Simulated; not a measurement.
```yaml
crystal:
  periodic: [false, false, false]
  atoms:
    - {symbol: C, position_ang: [-3.982823, 1.018528, -1.373883]}
    - {symbol: N, position_ang: [-2.542842, 0.733168, -1.019829]}
    - {symbol: C, position_ang: [-1.734574, 0.464387, -2.263864]}
    - {symbol: C, position_ang: [-2.451980, -0.488195, -0.139680]}
    - {symbol: C, position_ang: [-1.942274, 1.914752, -0.300641]}
    - {symbol: H, position_ang: [-4.373735, 0.116755, -1.908465]}
    - {symbol: H, position_ang: [-4.527916, 1.197611, -0.416978]}
    - {symbol: H, position_ang: [-3.980337, 1.928306, -2.025296]}
    - {symbol: H, position_ang: [-1.751348, 1.394413, -2.872573]}
    - {symbol: H, position_ang: [-0.713581, 0.159297, -1.908305]}
    - {symbol: H, position_ang: [-2.244304, -0.363106, -2.805680]}
    - {symbol: H, position_ang: [-2.947924, -0.238933, 0.823916]}
    - {symbol: H, position_ang: [-3.006206, -1.300413, -0.662801]}
    - {symbol: H, position_ang: [-1.362479, -0.731429, -0.048502]}
    - {symbol: H, position_ang: [-2.553197, 2.078308, 0.613979]}
    - {symbol: H, position_ang: [-2.047943, 2.785328, -0.987106]}
    - {symbol: H, position_ang: [-0.858899, 1.691896, -0.051036]}
    - {symbol: O, position_ang: [0.872423, 1.292593, 0.435606]}
    - {symbol: C, position_ang: [1.169950, 0.086863, 0.151874]}
    - {symbol: O, position_ang: [0.522689, -0.664190, -0.673648]}
    - {symbol: C, position_ang: [2.354386, -0.525408, 0.841404]}
    - {symbol: C, position_ang: [3.136916, 0.228557, 1.762887]}
    - {symbol: C, position_ang: [4.252347, -0.330564, 2.389672]}
    - {symbol: C, position_ang: [4.637664, -1.669767, 2.123886]}
    - {symbol: C, position_ang: [3.864133, -2.429067, 1.208306]}
    - {symbol: C, position_ang: [2.749964, -1.868571, 0.580099]}
    - {symbol: H, position_ang: [2.817942, 1.265418, 1.953329]}
    - {symbol: H, position_ang: [4.840980, 0.274598, 3.102170]}
    - {symbol: H, position_ang: [5.520640, -2.109768, 2.615363]}
    - {symbol: H, position_ang: [4.147258, -3.474541, 0.991217]}
    - {symbol: H, position_ang: [2.135048, -2.436820, -0.135401]}
basis:
  gaussian: {orbitals: def2-TZVP, initial_orbitals: start.molden}
total_charge: -1
magnetization: {spin_polarized: true, initial_magnetization: 1}
hamiltonian: {xc: pbe0, dispersion: d4}
scf: {omitted_lower_state_checks: [starts]}
output: {orbitals: {seedname: orbitals}}
```

The file start.molden holds the orbitals of an earlier run on this structure, at another level or in another basis.

```sh
$ dft run in.yaml --threads 4 --pin off --events-out ev --progress --plain --max-ram 6963MiB
```

Q: Does this run fit into the memory that it is given?

A: No. It has 536 basis functions, and the program plans for 9 GiB where 7 GiB are given.

Run time: the PBE0-D4/def2-TZVP single point behind this (31 atoms in its input) lasted 16 s of wall time on 4 threads of Arm Neoverse V1. The host was shared with other jobs. The program was a development build.
